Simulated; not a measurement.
All-electron atom: Db I in [Rn] 5f14 6d3 7s2 (the NIST ground configuration).

All-electron calculation, Dirac Kohn-Sham, Slater X-alpha with alpha = 1.016, spin-unpolarised, spherical densities, point nucleus; open shells are shared between the two j in proportion to 2j + 1. Program: a radial shooting solver on a logarithmic mesh with Libxc functionals.

Energy parts (eV):
part                   energy
total             -1090392.70
kinetic            1477053.75
electron-nucleus  -2941555.02
Hartree             398667.12
exchange            -24558.56

Orbitals (lengths in bohr, moments of r in powers of bohr; r(90%) holds 90 % of the orbital's charge):
orbital  occ.  eigenvalue (eV)      <r^2>  r(90%)
1s1/2       2        -162428.2  0.0001737  0.0207
2s1/2       2        -32108.89   0.002497  0.0725
2p1/2       2        -31099.93   0.001659  0.0619
2p3/2       4        -23434.73   0.002809  0.0781
3s1/2       2        -8466.411    0.01632   0.176
3p1/2       2        -8007.030    0.01443   0.169
3p3/2       4        -6175.251    0.02039   0.199
3d3/2       4        -5491.848    0.01501   0.176
3d5/2       6        -5154.660    0.01655   0.184
4s1/2       2        -2336.242    0.07364   0.366
4p1/2       2        -2120.778    0.07218   0.365
4p3/2       4        -1609.960    0.09679   0.421
4d3/2       4        -1282.440    0.09282   0.419
4d5/2       6        -1194.514     0.1001   0.435
4f5/2       6        -761.8093    0.08765   0.420
4f7/2       8        -736.4626    0.09089   0.428
5s1/2       2        -566.0249     0.2925   0.720
5p1/2       2        -474.1339     0.3081   0.743
5p3/2       4        -335.1489     0.4131   0.860
5d3/2       4        -203.4856     0.4822   0.943
5d5/2       6        -183.1324     0.5226   0.982
6s1/2       2         -89.9884      1.335    1.55
6p1/2       2         -60.4265      1.604    1.71
6p3/2       4         -36.2377      2.381    2.10
5f5/2       6         -32.8972     0.8726    1.32
5f7/2       8         -29.2953     0.9239    1.37
7s1/2       2          -7.8790      9.769    4.30
6d3/2     1.2          -5.9883      5.617    3.39
6d5/2     1.8          -4.5625      6.690    3.72

The highest occupied level is 6d5/2 at -4.562 eV. Summed over all electrons, <r^2> = 77.49 bohr^2, which gives a Langevin (diamagnetic) susceptibility term of -61.4 x 10^-6 cm^3/mol.

Run time: the calculation behind this took 0.25 s of wall time on one thread (processor not recorded).
